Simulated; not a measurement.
Reaction (substitution at a C–O bond): `CC(C)(C)O[Si]Cl` + `C=CNCC` → `C=CN(CC)C(C)(C)C` + `O[Si]Cl`

Computed with an electronic-structure code on PBE0-D4/def2-TZVP structures; ΔE is electronic, products minus reactants. CCSD(T)/CBS adds triple-zeta CCSD(T) − MP2 to the extrapolated MP2 energy (def2 sets, frozen cores). This one scheme is used for every species. One conformer a species, not always the lowest.

`CC(C)(C)O[Si]Cl`:

```xyz
16

C     0.651    0.471    1.176
C    -0.069    0.167   -0.127
C     0.011    1.348   -1.077
C     0.474   -1.092   -0.782
O    -1.470   -0.020    0.149
Si   -2.572   -0.891    0.944
Cl   -1.467   -2.360    2.017
H     0.215    1.351    1.654
H     1.706    0.677    0.979
H     0.587   -0.372    1.865
H    -0.417    2.239   -0.614
H    -0.542    1.136   -1.995
H     1.050    1.557   -1.338
H     0.409   -1.944   -0.105
H    -0.087   -1.319   -1.691
H     1.522   -0.947   -1.054
```

`C=CNCC`:

Cartesian coordinates in Å:
```
C -1.806 -1.649 0.186
C -1.032 -0.637 0.582
N -0.737 0.507 -0.122
C 0.516 1.187 0.121
C 1.739 0.484 -0.448
H -2.032 -2.459 0.865
H -2.249 -1.682 -0.804
H -0.601 -0.646 1.581
H -1.017 0.483 -1.091
H 0.439 2.199 -0.288
H 0.622 1.302 1.204
H 1.837 -0.522 -0.032
H 1.666 0.391 -1.535
H 2.652 1.041 -0.219
```

`C=CN(CC)C(C)(C)C`:

Z-matrix (Å, degrees):
```
C
C 1 1.524
N 1 1.445 2 115.2
H 1 1.094 2 109.5 3 120.2
H 1 1.090 2 110.0 3 -124.1
H 2 1.092 1 111.5 3 68.6
H 2 1.093 1 110.4 3 -171.8
H 2 1.091 1 110.9 3 -51.8
C 3 1.370 1 117.0 2 78.8
C 3 1.476 1 121.6 2 -80.3
C 9 1.341 3 128.8 1 4.5
H 9 1.084 3 113.7 1 -176.9
C 10 1.530 3 109.6 1 -142.2
C 10 1.532 3 110.9 1 96.7
C 10 1.524 3 110.5 1 -24.2
H 11 1.081 9 118.8 3 176.1
H 11 1.082 9 124.0 3 -3.0
H 13 1.092 10 109.8 3 175.3
H 13 1.092 10 110.3 3 55.6
H 13 1.091 10 112.7 3 -65.4
H 14 1.092 10 111.0 3 -61.9
H 14 1.092 10 110.9 3 58.0
H 14 1.093 10 110.7 3 177.9
H 15 1.091 10 108.7 3 -177.4
H 15 1.092 10 111.5 3 -58.7
H 15 1.091 10 112.4 3 63.8
```

`O[Si]Cl`:

Z-matrix (Å, degrees):
```
O
Si 1 1.637
H 1 0.963 2 120.4
Cl 2 2.110 1 101.3 3 -0.0
```

| species | CCSD(T)/CBS(def2) energy (Eh) |
| --- | --- |
| `CC(C)(C)O[Si]Cl` | -981.73688 |
| `C=CNCC` | -212.30268 |
| `C=CN(CC)C(C)(C)C` | -369.34326 |
| `O[Si]Cl` | -824.69782 |

Q: Work out ΔE.

A: ΔE = (-369.34326) + (-824.69782) − (-981.73688) − (-212.30268) = -0.00152 Eh = -1.0 kcal/mol.

Largest T1 diagnostic among the species: 0.014.

In def2-TZVPP, CCSD(T) changes the Hartree–Fock value by −9.1 kcal/mol (the triples alone add −1.1 kcal/mol) and MP2 changes it by −11.0 kcal/mol. The D4 term adds −2.9 kcal/mol with B3LYP and −1.7 kcal/mol with PBE0; it sums over pairs of atoms, weighted by their polarisabilities, and B3LYP, whose exchange is more repulsive, gets the larger term.

B3LYP here is the variant with VWN-RPA as its local correlation; programs differ in this.

Wall-clock times of runs on species here (4 to 26 atoms): PBE0-D4/def2-TZVPP single point (4 runs), 1.1 to 11 s each on 2 to 4 threads, plus one NVIDIA H100 GPU for 3 of the runs; CCSD(T)/def2-TZVPP single point (4 runs), 4.7 to 57 s each on 2 to 4 threads, plus one NVIDIA H100 GPU for 3 of the runs; PBE0-D4/def2-TZVP relaxation (4 runs), 9.5 to 37 s each on 2 to 4 threads, plus one NVIDIA H100 GPU for 3 of the runs; PBE0-D4/def2-TZVP vibrational analysis (2 runs), 26 s to 2.6 min each on 2 threads, plus one NVIDIA H100 GPU for one of the runs. The processor was AMD EPYC 7R13 (where recorded). Some hosts and some GPUs were shared with other jobs. The program was a development build.
